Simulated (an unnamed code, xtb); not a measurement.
One start relaxed at several levels (xtb for GFN2-xTB, else the unnamed code in def2-TZVP; the unnamed code runs unrestricted): H9Si4 (intended: SMILES [SiH2][SiH]([SiH3])[SiH3]), torsions set: Si3-Si2-Si4-H11 = 180 deg, Si4-Si2-Si3-H8 = 180 deg.

```xyz
13

Si    -2.2774     0.5597     0.7055
Si    -0.3771    -0.2867    -0.2598
Si     1.1643    -1.4608     1.0480
Si     0.6598     1.3300    -1.5727
H     -3.4534    -0.2667     0.9991
H     -2.1503     1.4154     1.8903
H     -0.9411    -1.2899    -1.2020
H      0.5936    -2.5018     1.9084
H      1.8779    -0.5372     1.9385
H      2.1822    -2.1063     0.2125
H     -0.2933     2.0753    -2.3990
H      1.3773     2.3282    -0.7783
H      1.6375     0.7406    -2.4903
```
Charge 0, spin multiplicity 2.

Bonds are judged by distance (1.2 times the sum of covalent radii, 1.32 for bridging hydrogen, 1.5 where pieces are held stiffly; atoms across a flat four-ring of two O, N, S or halogen bridges, and doubly bridged s-block atoms, are not joined).

The multiplicity alone is fixed; the levels may sit in different spatial states.

| level | first stationary point | lowering from it (kcal/mol) | final structure | point group | Si–Si bonds (Å) | Si–H bonds (Å) | lowest mode (cm⁻¹) | rough cost (core-s, shared machine) |
|---|---|---|---|---|---|---|---|---|
| GFN2-xTB | minimum | 0.0 | same bonds | C1 | 2.290 to 2.334 | 1.462 to 1.489 | 33 | - |
| PBE | minimum | 0.0 | same bonds | C1 | 2.330 to 2.356 | 1.496 to 1.502 | 75 | 600 |
| B3LYP (VWN5) | minimum | 0.0 | same bonds | C1 | 2.338 to 2.360 | 1.484 to 1.489 | 77 | 1000 |

GFN2-xTB: This xTB method has no spin polarisation; the multiplicity only sets the occupations.
PBE, B3LYP (VWN5): At the end point <S²> = 0.75.
